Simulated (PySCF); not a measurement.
Field gradients from PBE0/pcSseg-1 densities (PySCF, non-relativistic) at PBE0-D3(BJ)/def2-SVP geometries, isolated species, one conformer each; χzz is the principal value of largest magnitude, with Q(14N) = 0.02044 b, Q(27Al) = 0.1466 b, Q(17O) = −0.0256 b. A larger basis could move these couplings by a tenth or more.

Question: Rank these 14N sites by the size of the quadrupole coupling, smallest first.
A. The nitrogen bonded to Al and 3 C of `C[N+](C)(C)[AlH2-][O][SiH3]`
B. The nitrogen bonded to C and Ga of `CC#[N+][GaH2-][CH2][SiH3]`
C. The nitrogen bridging silicon atoms of `[SiH3][N]([SiH3])[Al]1[CH2]CC[CH2]1`

Answer: C (1.778 MHz), B (2.926 MHz), A (4.054 MHz).

Question: Rank these 27Al sites by the size of the quadrupole coupling, smallest first.
A. The aluminium bonded to 2 C and H of `[SiH3]N([SiH3])[C@@H]1C[CH2][AlH][CH2]1`
B. The aluminium bonded to 2 C and H of `[SiH3]N([SiH3])[C@@H]1CC[CH2][AlH]1`
C. The aluminium bonded to C, N and 2 H of `C[C](C)(C)[AlH2-][N+](C)(C)C`
D. The aluminium bonded to N, O and 2 H of `C[N+](C)(C)[AlH2-][O][SiH3]`
E. The aluminium bonded to 2 C and N of `[SiH3][N]([SiH3])[Al]1[CH2]CC[CH2]1`

Answer: D (22.35 MHz), C (28.08 MHz), E (42.72 MHz), B (45.86 MHz), A (51.64 MHz).

Question: Rank these 17O sites by the size of the quadrupole coupling, smallest first.
A. The oxygen bonded to Al and Si of `C[N+](C)(C)[AlH2-][O][SiH3]`
B. O2 (silyl ether oxygen) in `[SiH3:1][O:2][C@@H:3]1[CH2:4][CH2:5][O:6][BH:7][O:8]1`
C. The boron-bound oxygen of `COB(OC)B(F)F`

Answer: A (5.644 MHz), C (9.593 MHz), B (10.47 MHz).

All sites together:

| nucleus | site | Vzz (au) | η | χzz (MHz) |
| --- | --- | --- | --- | --- |
| 14N | the nitrogen bonded to Al and 3 C of C[N+](C)(C)[AlH2-][O][SiH3] | -0.844 | 0.02 | -4.054 |
| 14N | the nitrogen bonded to C and Ga of CC#[N+][GaH2-][CH2][SiH3] | -0.609 | 0.02 | -2.926 |
| 14N | the nitrogen bridging silicon atoms of [SiH3][N]([SiH3])[Al]1[CH2]CC[CH2]1 | -0.370 | 0.63 | -1.778 |
| 27Al | the aluminium bonded to 2 C and H of [SiH3]N([SiH3])[C@@H]1C[CH2][AlH][CH2]1 | 1.499 | 0.20 | 51.64 |
| 27Al | the aluminium bonded to C, N and 2 H of C[C](C)(C)[AlH2-][N+](C)(C)C | 0.815 | 0.05 | 28.08 |
| 27Al | the aluminium bonded to N, O and 2 H of C[N+](C)(C)[AlH2-][O][SiH3] | 0.649 | 0.65 | 22.35 |
| 27Al | the aluminium bonded to 2 C and N of [SiH3][N]([SiH3])[Al]1[CH2]CC[CH2]1 | 1.240 | 0.00 | 42.72 |
| 27Al | the aluminium bonded to 2 C and H of [SiH3]N([SiH3])[C@@H]1CC[CH2][AlH]1 | 1.331 | 0.26 | 45.86 |
| 17O | the boron-bound oxygen of COB(OC)B(F)F | 1.595 | 0.01 | -9.593 |
| 17O | O2 (silyl ether oxygen) in [SiH3:1][O:2][C@@H:3]1[CH2:4][CH2:5][O:6][BH:7][O:8]1 | 1.740 | 0.48 | -10.47 |
| 17O | the oxygen bonded to Al and Si of C[N+](C)(C)[AlH2-][O][SiH3] | 0.938 | 0.18 | -5.644 |

Cost: 8 timed runs behind this (PBE0/pcSseg-1 NMR shielding; inputs of 14 to 29 atoms) took 30 s to 2.2 min of wall time each (median 68 s), on one thread of various Arm Neoverse and Intel Xeon processors. The hosts were shared with other jobs, which can slow a run.
